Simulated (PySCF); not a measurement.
Field gradients from PBE0/pcSseg-1 densities (PySCF, non-relativistic) at GFN2-xTB geometries, isolated species, one conformer each; χzz is the principal value of largest magnitude, with Q(17O) = −0.0256 b, Q(14N) = 0.02044 b. GFN2-xTB bond lengths can be off by several hundredths of an ångström, more for odd bonds, and the gradients follow them. These gradients aren't converged with respect to the basis.

Question: Rank these 17O sites by the size of the quadrupole coupling, smallest first.
A. The siloxane oxygen of `C=C1[SiH2]O[Si@H]1Cl`
B. The ether oxygen of `CO/C(F)=C1C(Cl)=C\1C(F)(F)F`
C. The amide oxygen of `C=CC[SiH2]NC=O`

Answer: A (5.523 MHz), C (9.220 MHz), B (11.93 MHz).

Question: Rank these 14N sites by the size of the quadrupole coupling, smallest first.
A. The imine nitrogen of `C=NC(=C)O[SiH2]C`
B. The amide nitrogen of `C=CC[SiH2]NC=O`
C. The amide nitrogen of `C=C[SiH2]NC(C)=O`
D. The pyridine-type nitrogen of `O=C([O-])c1nc(F)cs1`
E. The nitrogen bridging silicon atoms of `C=C[Si@@H](N[SiH3])C1(F)CC1`

Answer: B (3.169 MHz), C (3.387 MHz), E (3.695 MHz), D (4.291 MHz), A (5.598 MHz).

All sites together:

| nucleus | site | Vzz (au) | η | χzz (MHz) |
| --- | --- | --- | --- | --- |
| 17O | the amide oxygen of C=CC[SiH2]NC=O | -1.533 | 0.10 | 9.220 |
| 17O | the siloxane oxygen of C=C1[SiH2]O[Si@H]1Cl | 0.918 | 0.06 | -5.523 |
| 17O | the ether oxygen of CO/C(F)=C1C(Cl)=C\1C(F)(F)F | 1.984 | 0.87 | -11.93 |
| 14N | the amide nitrogen of C=CC[SiH2]NC=O | -0.660 | 0.58 | -3.169 |
| 14N | the imine nitrogen of C=NC(=C)O[SiH2]C | -1.166 | 0.37 | -5.598 |
| 14N | the nitrogen bridging silicon atoms of C=C[Si@@H](N[SiH3])C1(F)CC1 | -0.769 | 0.41 | -3.695 |
| 14N | the pyridine-type nitrogen of O=C([O-])c1nc(F)cs1 | -0.893 | 0.05 | -4.291 |
| 14N | the amide nitrogen of C=C[SiH2]NC(C)=O | -0.705 | 0.52 | -3.387 |

Time and hardware: 7 timed runs behind this (PBE0/pcSseg-1 NMR shielding; inputs of 10 to 21 atoms) took 21 s to 1.8 min of wall time each (median 48 s), on one thread of various Arm Neoverse and Intel Xeon processors (where recorded). Some hosts were shared with other jobs.
